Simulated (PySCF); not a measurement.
Compound: Cu(IH)(CN), C4H4CuN3 (singlet state).
Cartesian coordinates in Å at the PBE0-D3(BJ)/def2-SVP level; atoms count from 1:
```xyz
12
C4H4CuN3 angstrom
Cu     0.0138   -0.0083   -2.1035
C      0.0115   -0.0098   -0.1948
N     -1.0411   -0.1234    0.6454
C     -0.6726   -0.0792    1.9714
C      0.6781    0.0707    1.9763
N      1.0571    0.1084    0.6529
H     -1.9903   -0.2287    0.3110
H     -1.3819   -0.1563    2.7901
H      1.3823    0.1489    2.7992
H      2.0085    0.2153    0.3250
C      0.0175   -0.0083   -3.9783
N      0.0325   -0.0121   -5.1437
```

The closed-shell ground state was solved at several levels (PySCF, density fitting, gas phase, non-relativistic).

```csv
level,basis functions,HOMO (eV),LUMO (eV),gap (eV),dipole (D)
PBE/pcSseg-1 (pcSseg-2 on Cu),212,-5.36,-1.84,3.52,12.96
PBE/pcJ-1 (pcSseg-1 on Cu),274,-5.27,-1.77,3.50,12.94
PBE0/pcSseg-1 (pcSseg-2 on Cu),212,-6.76,-0.88,5.88,13.42
CAM-B3LYP/def2-SVPD,206,-8.34,0.00,8.34,13.56
```

**Question.** Estimate the row for B3LYP/pcSseg-1 (pcSseg-2 on Cu), a basis of 212 functions; the other rows only guide the guess.

**Answer.** HOMO -6.56 eV, LUMO -1.09 eV, gap 5.47 eV, dipole 13.33 D.

**Question.** Over all these levels, which gives the widest orbital gap and which the narrowest?

**Answer.** CAM-B3LYP/def2-SVPD (range-separated hybrid) has the widest, 8.34 eV, and PBE/pcJ-1 (pcSseg-1 on Cu) (GGA) the narrowest, 3.50 eV. Functional and basis both differ between the two, so the spread mixes both effects.

**Question.** In the pcSseg-1 (pcSseg-2 on Cu) basis, how does the gap go with the fixed share of exact exchange?

**Answer.** PBE (0 %) 3.52 eV; B3LYP (20 %) 5.47 eV; PBE0 (25 %) 5.88 eV. Each rise in the share widens the gap here.

**Question.** How far do the dipole and the HOMO energy spread over the levels?

**Answer.** The dipole runs from 12.94 to 13.56 D (mean 13.24 D) and the HOMO from -8.34 to -5.27 eV.

Wall-clock times with 12 atoms in the input: B3LYP/pcSseg-1 Cu:pcSseg-2 NMR shielding, 82 s; PBE0/pcSseg-1 Cu:pcSseg-2 NMR shielding, 2.2 min; PBE/pcSseg-1 Cu:pcSseg-2 NMR shielding, 2.6 min; PBE/pcJ-1 Cu:pcSseg-1 indirect spin-spin coupling, 3.2 min; TDDFT CAM-B3LYP/def2-SVPD, 10 min. They ran on one thread of Intel Xeon at 2.5 GHz. The times give a sense of scale, and aren't a controlled comparison. The hosts were shared with other jobs.
